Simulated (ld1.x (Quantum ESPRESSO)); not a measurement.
## How hard is this Sr (Z = 38) TM potential?

```json
{"Element": "strontium", "Generator": "ld1.x (Quantum ESPRESSO) 7.5", "Type": "norm-conserving Troullier–Martins (Kleinman–Bylander form)", "Functional": "PBE", "Relativity": "fully relativistic", "Frozen core": "[Kr]", "Valence charge": "2", "Reference configuration": "4d0 5s1.75 5p0.25", "Partial waves": "5p (bound): rc 4.20 bohr; 4d (bound, empty): rc 3.50 bohr; 5s (bound): rc 3.00 bohr", "Local potential": "the s channel", "Core correction": "none"}
```

Open shells are filled in proportion to 2j + 1 (rel_dist='average').

The pseudo-atom Hamiltonian at the reference potential is diagonalised in spherical Bessel functions j_l(qr) that vanish at 20 bohr, with q² up to the cutoff. All-electron valence levels (Ry): 5p1/2 -0.1084, 5p3/2 -0.1037, 4d3/2 -0.1134, 4d5/2 -0.1098, 5s -0.2721.

How do the lowest levels (Ry) of each channel move with the cutoff, and are there ghosts?

| cutoff (Ry) | p1/2 #1 | p1/2 #2 | p3/2 #1 | d3/2 #1 | d5/2 #1 | d5/2 #2 | s #1 | f #1 | f #2 | Σ f·Δε (mRy) |
| --- | --- | --- | --- | --- | --- | --- | --- | --- | --- | --- |
| 8 | -0.1084 | 0.0328 | -0.1037 | -0.0784 | -0.0769 | 0.0431 | -0.2715 | 0.0813 | 0.1930 | 1.0 |
| 10 | -0.1084 | 0.0328 | -0.1037 | -0.1009 | -0.0982 | 0.0396 | -0.2717 | 0.0813 | 0.1930 | 0.7 |
| 12 | -0.1084 | 0.0328 | -0.1037 | -0.1103 | -0.1070 | 0.0384 | -0.2717 | 0.0813 | 0.1930 | 0.7 |
| 15 | -0.1084 | 0.0328 | -0.1037 | -0.1129 | -0.1094 | 0.0382 | -0.2718 | 0.0813 | 0.1930 | 0.4 |
| 400 | -0.1084 | 0.0328 | -0.1037 | -0.1134 | -0.1098 | 0.0381 | -0.2721 | 0.0813 | 0.1930 | 0.0 |

Result: no extra level below or beside the all-electron valence levels (p1/2, p3/2, d3/2, d5/2, s, f tested); 10 mRy is reached at 6 Ry and 1 mRy at 10 Ry.

The cutoffs count occupied waves only; the empty 4d level needs 12 Ry at the loose tolerance.

Cost: the calculation behind this needed 1.9 s of wall time on one thread (processor not recorded).
